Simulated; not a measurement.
Molecular dynamics of H$_{19}$NO$_{8}$

input.yaml

```yaml
accuracy: low
crystal:
  lattice:
    - [7.131527, 0.0, 0.0]
    - [0.0, 7.131527, 0.0]
    - [0.0, 0.0, 7.131527]
  atoms:
    - { symbol: O, position: [0.71996367, 0.06533594, 0.12069184] }
    - { symbol: H, position: [0.72181423, 0.16706898, 0.02902761] }
    - { symbol: H, position: [0.75339026, -0.0433031, 0.04313487] }
    - { symbol: O, position: [0.28882392, 0.68789546, 0.54823577] }
    - { symbol: H, position: [0.32848089, 0.81645042, 0.51397205] }
    - { symbol: H, position: [0.24031841, 0.62637281, 0.43151878] }
    - { symbol: O, position: [-0.00268817, 0.12201197, 0.39883077] }
    - { symbol: H, position: [-0.0858206, 0.10012522, 0.2885523] }
    - { symbol: H, position: [-0.0809749, 0.07269013, 0.50503615] }
    - { symbol: O, position: [1.12494967, 0.49091678, 0.26480333] }
    - { symbol: H, position: [1.05530342, 0.39784334, 0.33895183] }
    - { symbol: H, position: [1.18181796, 0.40924949, 0.16552825] }
    - { symbol: O, position: [0.37313324, 0.06667791, 0.45923255] }
    - { symbol: H, position: [0.24254839, 0.09039486, 0.4122337] }
    - { symbol: H, position: [0.46179588, 0.07925751, 0.3550419] }
    - { symbol: O, position: [0.42524023, 0.37238366, 0.71673362] }
    - { symbol: H, position: [0.38605417, 0.4921582, 0.65608826] }
    - { symbol: H, position: [0.41842049, 0.27421891, 0.61878525] }
    - { symbol: O, position: [0.24126015, 0.23673575, 1.0006625] }
    - { symbol: H, position: [0.30435669, 0.29614946, 0.88523678] }
    - { symbol: H, position: [0.34057231, 0.15935253, 1.05336408] }
    - { symbol: O, position: [0.77184628, 0.94490775, 0.67278264] }
    - { symbol: H, position: [0.67821195, 0.85334452, 0.63334179] }
    - { symbol: H, position: [0.86032397, 0.87576632, 0.76139769] }
    - { symbol: "N", position: [0.04519757, 0.81462151, 0.8964445] }
    - { symbol: H, position: [0.10673459, 0.93978409, 0.93330737] }
    - { symbol: H, position: [0.05194928, 0.72592775, 1.00975924] }
    - { symbol: H, position: [0.12645925, 0.75758112, 0.79089875] }
basis:
  ecutwfc: 420.0
kpoints:
  mp_grid: { grid: [1, 1, 1] }
hamiltonian:
  xc: pbesol
scf:
  occupations: { method: fermi_dirac, width: 0.02 }
  lower_state_search: "off"
md:
  timestep: 0.75
  n_steps: 290
  ensemble: nvt_langevin
  temperature: 350.0
  initial_velocities: maxwell_boltzmann
  seed: 673716
  friction: 0.02
```

Launched with:

```bash
$ dft run input.yaml --threads 1 --pin off --max-ram 3072MiB --backend cpu --events-out ev --progress --plain --runs-dir out
```

It starts from a partly relaxed structure (largest force component 0.41 eV/Å).

Output, in part (step lines):

```
md step     0: t =     0.00 fs  T =   337.5 K  F+E_penalty+E_count = -5168.05931047 eV  E_kin = 1.221507 eV  (9 SCF iters)
md step     1: t =     0.75 fs  T =   313.9 K  F+E_penalty+E_count = -5167.98535074 eV  E_kin = 1.135994 eV  (8 SCF iters)
md step     2: t =     1.50 fs  T =   267.0 K  F+E_penalty+E_count = -5167.80750423 eV  E_kin = 0.966306 eV  (8 SCF iters)
md step     3: t =     2.25 fs  T =   230.4 K  F+E_penalty+E_count = -5167.67346896 eV  E_kin = 0.834058 eV  (7 SCF iters)
md step     4: t =     3.00 fs  T =   239.3 K  F+E_penalty+E_count = -5167.66009048 eV  E_kin = 0.866058 eV  (8 SCF iters)
md step     5: t =     3.75 fs  T =   236.6 K  F+E_penalty+E_count = -5167.69776500 eV  E_kin = 0.856269 eV  (6 SCF iters)
md step     6: t =     4.50 fs  T =   239.9 K  F+E_penalty+E_count = -5167.71050244 eV  E_kin = 0.868221 eV  (6 SCF iters)
md step     7: t =     5.25 fs  T =   240.8 K  F+E_penalty+E_count = -5167.67381622 eV  E_kin = 0.871438 eV  (6 SCF iters)
[... lines left out ...]
md step   290: t =   217.50 fs  T =   385.6 K  F+E_penalty+E_count = -5167.31361553 eV  E_kin = 1.395631 eV  (8 SCF iters)
```

The steps, from the saved trajectory:

```csv
time (fs),T (K),potential energy less start (eV)
0.0,338,0.000
6.8,188,0.512
13.5,212,0.495
20.2,246,0.519
27.0,242,0.673
33.8,263,0.854
40.5,338,0.762
47.2,291,0.760
54.0,279,0.911
60.8,354,0.639
67.5,236,0.867
74.2,254,0.818
81.0,306,0.771
87.8,294,0.850
94.5,303,0.783
101.2,354,0.551
108.0,285,0.905
114.8,246,1.078
121.5,304,0.798
128.2,274,1.003
135.0,323,0.946
141.8,277,0.981
148.5,326,0.867
155.2,363,0.901
162.0,390,1.010
168.8,433,0.664
175.5,358,0.951
182.2,373,1.046
189.0,365,0.934
195.8,371,1.049
202.5,314,0.939
209.2,274,1.093
216.0,322,0.945
```

All steps were run. A run of 0.22 ps of so small a system gives no equilibrium averages. Limits of this set-up: coarse k mesh, low accuracy level.

Mean squared displacements from the first frame to the last, about the centre of mass: O 0.46 Å², H 0.41 Å², N 0.29 Å².

Last frame:

```xyz
28
Lattice="7.1315 0.0000 0.0000 0.0000 7.1315 0.0000 0.0000 0.0000 7.1315" Properties=species:S:1:pos:R:3
O 4.181 0.916 0.442
H 4.478 1.836 0.254
H 4.372 0.315 -0.360
O 1.992 4.511 3.699
H 2.537 5.182 3.179
H 1.465 4.078 2.993
O -0.533 0.798 2.629
H -1.255 0.582 1.987
H -1.036 0.713 3.518
O 7.667 3.157 1.836
H 7.201 2.335 2.200
H 8.115 2.663 1.062
O 2.870 -0.398 2.821
H 1.966 -0.108 2.920
H 3.188 0.050 2.031
O 3.307 2.901 5.225
H 2.970 3.607 4.652
H 3.484 2.180 4.601
O 1.747 1.818 7.079
H 2.186 2.390 6.357
H 2.592 1.339 7.366
O 4.886 6.861 5.554
H 4.420 6.154 5.052
H 6.001 6.665 5.606
N 0.237 6.189 5.971
H 0.522 6.883 6.722
H 0.102 5.287 6.490
H 1.042 6.038 5.338
```

The run took 9.9 min on 1 thread of Intel(R) Xeon(R) Platinum 8488C (Sapphire Rapids), on a shared host, peak memory 0.46 GiB.
